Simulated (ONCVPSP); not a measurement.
# Hardness and transferability of assorted potentials

Generated with ld1.x 7.5 (TM, RRKJ, ultrasoft, PAW), atompaw 4.2 or ONCVPSP 4.0.1. The cutoff is in Ry: for ld1.x and atompaw files where the sum of valence levels is converged to 10 mRy in a Bessel basis, for ONCV files where the hardest occupied wave has 1 mHa per electron of residual kinetic energy. The error is the largest all-electron minus pseudo excitation energy over each file’s own test configurations (ionisations up to +4, promotions, holes and added fractions of an electron), all of which were solved. The labels leave out finer settings (local radius, basis sizes, second energies), which also bear on the numbers. Spin-polarised tests are not counted. The rows are a selection from randomly drawn settings: files with unsolved tests, undetermined cutoffs or missed reference levels are left out.

A true bound ghost makes a file unfit for plane-wave use even where its test errors are small: the radial tests pick states by their node count and pass the ghost by.

| element | potential | cutoff (Ry) | largest error (meV) | bound ghosts |
| --- | --- | --- | --- | --- |
| S | ONCV, LDA (Perdew-Zunger), non-relativistic, rc 1.20/1.20/1.35 (spd), local p, core correction yes, reference 3s1.5 3p4.5, qcut 6.3/7.2/7.9, projectors 2/0/2 | 50 | +8.8 | none |
| Ti | ONCV, PBE, scalar-relativistic, rc 3.05/3.10/1.95 (spd), local smoothed, core correction yes, reference 3d2 4s1.5 4p0.5, qcut 2.4/2.4/9.3, projectors 2/3/2 | 59 | -335 | none |
| Cr | ONCV, PBE, scalar-relativistic, rc 1.35/1.50/1.80 (spd), local smoothed, core correction no, reference 3s2 3p6 3d4, qcut 10/7.7/8.3, projectors 1/2/2 | 64 | -222 | none |
| Gd | ONCV, PBEsol, scalar-relativistic, rc 2.10/1.95/2.00/0.75 (spdf), local smoothed, core correction no, reference 4f7 5s2 5p6 5d1, qcut 7.2/7.1/5.4/14, projectors 1/3/2/2 | 753 | +38 | s, p, d |
| Os | ONCV, PBE, scalar-relativistic, rc 1.55/2.00/2.40 (spd), local smoothed, core correction yes, reference 5s2 5p6 5d6 6s2, qcut 8.7/6.7/6.7, projectors 3/2/1 | 53 | -38 | none |
| Hg | ONCV, PBE, scalar-relativistic, rc 2.20/1.20/1.25 (spd), local smoothed, core correction yes, reference 5p6 5d10 6s2, qcut 2.9/8.2/8.3, projectors 3/3/2 | 214 | -49 | s |
| U | ONCV, PBEsol, scalar-relativistic, rc 2.35/2.55/2.90/1.35 (spdf), local smoothed, core correction no, reference 5f3 6s2 6p6 6d1, qcut 6.1/4.4/4/8.2, projectors 3/2/2/3 | 256 | +108 | s, f |

Task: Fill in the row for N: ONCV, PBE, scalar-relativistic, rc 0.95/1.50 (sp), local s, core correction no, reference 2s2 2p3, qcut 8.7/10, projectors 0/1.

Result: cutoff 59 Ry, largest error +569 meV, bound ghosts: none.

Task: Fill in the row for Cd: ONCV, PBE, scalar-relativistic, rc 1.60/1.35/1.35 (spd), local d, core correction no, reference 4s2 4p6 4d10 5s2, qcut 6.9/10.7/11.5, projectors 2/2/0.

Result: cutoff 78 Ry, largest error -10 meV, bound ghosts: none.

Timing: 9 timed runs behind this needed 1.3 to 8.1 s of wall time each (median 4.7 s), on one thread (processor not recorded).
